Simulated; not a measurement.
Cost and result for the atomization energy of C5H9BO4 (`CC1=CC(C)=[O+][B-](O)(O)O1`) (19 atoms, 19 bonds).

| atom | x (Å) | y (Å) | z (Å) |
| --- | --- | --- | --- |
| C1 | -0.2104 | 2.7219 | 0.3093 |
| C2 | -0.0922 | 1.2624 | 0.0492 |
| C3 | -0.1306 | 0.3209 | 1.0699 |
| C4 | -0.1882 | -1.0229 | 0.7225 |
| C5 | -0.4130 | -2.0950 | 1.7285 |
| O6 | -0.0826 | -1.4137 | -0.4876 |
| B7 | 0.4658 | -0.4914 | -1.6018 |
| O8 | -0.0929 | -0.8331 | -2.8409 |
| O9 | 1.8679 | -0.5373 | -1.5584 |
| O10 | 0.0159 | 0.9264 | -1.1770 |
| H11 | -0.4060 | 2.9367 | 1.3582 |
| H12 | -1.0074 | 3.1386 | -0.3101 |
| H13 | 0.7201 | 3.2089 | 0.0055 |
| H14 | -0.2272 | 0.6283 | 2.0996 |
| H15 | 0.4686 | -2.7409 | 1.7558 |
| H16 | -0.5981 | -1.6920 | 2.7224 |
| H17 | -1.2556 | -2.7157 | 1.4166 |
| H18 | -1.0492 | -0.7977 | -2.8515 |
| H19 | 2.2154 | -0.8045 | -2.4101 |

Total charge 0; spin multiplicity 1. Geometry: relaxed with PBE0-D4/def2-TZVP. It is one conformer, not always the lowest. Program: an electronic-structure code. All runs use 5 threads of an AMD EPYC 7R13 on a shared host and a share of an NVIDIA H100 80 GB. Times are those of one run each, without the atoms' runs, and a repeat can differ threefold. Electronic energies, without spin–orbit coupling; frozen cores. CCSD(T)/CBS adds CCSD(T) − MP2 in def2-TZVPP to the MP2 limit, and its time is that of the two runs behind it. T1 = 0.016. B3LYP takes the VWN-RPA correlation (the form of Gaussian; ORCA's B3LYP/G).

CCSD(T)/CBS is a level of theory with its own doubt, some kJ/mol a heavy atom from the limit and from the frozen cores, so smaller differences don't rank the functionals.

```json
{"level": "CCSD(T)/def2-SVP", "functions": "185", "wall time": "6.5 s"}
{"level": "PBE-QIDH/def2-TZVPP", "functions": "436", "wall time": "9.5 s"}
{"level": "BHLYP-D4/def2-TZVPP", "functions": "436", "wall time": "12 s"}
{"level": "BLYP-D4/def2-TZVPP", "functions": "436", "wall time": "12 s"}
{"level": "ωB97X-V/def2-TZVPP", "functions": "436", "wall time": "12 s"}
{"level": "B2PLYP/def2-TZVPP", "functions": "436", "wall time": "13 s"}
{"level": "PBE-D4/def2-TZVPP (with forces)", "functions": "436", "wall time": "13 s"}
{"level": "r2SCANh-D4/def2-TZVPP", "functions": "436", "wall time": "13 s"}
{"level": "MP2/def2-QZVPP", "functions": "840", "wall time": "15 s"}
{"level": "ωB97M-V/def2-TZVPP (with forces)", "functions": "436", "wall time": "15 s"}
{"level": "B3LYP-D4/def2-TZVPP (with forces)", "functions": "436", "wall time": "17 s"}
{"level": "CCSD(T)/def2-TZVPP", "functions": "436", "wall time": "55 s"}
{"level": "CCSD(T)/CBS(def2)", "functions": "–", "wall time": "69 s"}
```

(1) What atomization energy does each give, and how far from CCSD(T)/CBS? (Estimate.)

## Answers

(1) The calculation gave: 
```
                            level  atomization (kcal/mol)  difference from CCSD(T)/CBS  per bond
                 CCSD(T)/def2-SVP                  1949.9                        -85.2      -4.5
              PBE-QIDH/def2-TZVPP                  2033.8                         -1.3      -0.1
              BHLYP-D4/def2-TZVPP                  1963.5                        -71.6      -3.8
               BLYP-D4/def2-TZVPP                  2045.1                         10.0       0.5
               ωB97X-V/def2-TZVPP                  2039.9                          4.8       0.3
                B2PLYP/def2-TZVPP                  2020.5                        -14.6      -0.8
  PBE-D4/def2-TZVPP (with forces)                  2105.4                         70.3       3.7
            r2SCANh-D4/def2-TZVPP                  2038.3                          3.2       0.2
                   MP2/def2-QZVPP                  2072.3                         37.2       2.0
 ωB97M-V/def2-TZVPP (with forces)                  2047.2                         12.1       0.6
B3LYP-D4/def2-TZVPP (with forces)                  2037.9                          2.8       0.1
               CCSD(T)/def2-TZVPP                  1984.8                        -50.3      -2.6
                CCSD(T)/CBS(def2)                  2035.1                          0.0       0.0
```

From PBE to PBE0 (25 % exact exchange), in def2-TZVPP and without D4, the atomization energy moves by −49.2 kcal/mol: exact exchange takes away binding that semilocal exchange gives to molecules. Leaving LDA and LC-ωPBE aside and taking each functional with its dispersion term where it has one, the values spread over 141.9 kcal/mol, from BHLYP-D4 to PBE-D4. LDA lies +285.0 kcal/mol from PBE without D4, its usual overbinding. At CCSD(T), def2-SVP lies −85.2 kcal/mol from the extrapolated value and def2-TZVPP −50.3 kcal/mol: correlation converges slowly with the basis, and small sets miss more of it in the bonded molecule than in its fragments.
